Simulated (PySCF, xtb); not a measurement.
C3H5ClOSi, SMILES Cl[Si@@H]1C=COC1. One conformer was computed; it need not be the lowest.

Harmonic wavenumbers (cm⁻¹) from xtb with GFN2-xTB at its own minimum, in rising order: 92, 136, 198, 388, 433, 529, 563, 654, 657, 731, 758, 767, 851, 885, 960, 1055, 1170, 1181, 1247, 1299, 1463, 1591, 2268, 2947, 2971, 3067, 3146.

Q: What does PySCF 2.14.0 with PBE-D3(BJ)/def2-SVP give at its own minimum? (Estimate from the structure and the level; the computed values follow.)

A: 96, 154, 219, 407, 461, 541, 612, 654, 710, 722, 741, 830, 843, 901, 931, 1006, 1150, 1168, 1250, 1295, 1384, 1571, 2186, 2990, 3059, 3109, 3179. Paired by order, the mean absolute difference is 31 cm⁻¹ and the zero-point energies are 45.8 and 46.0 kcal/mol.
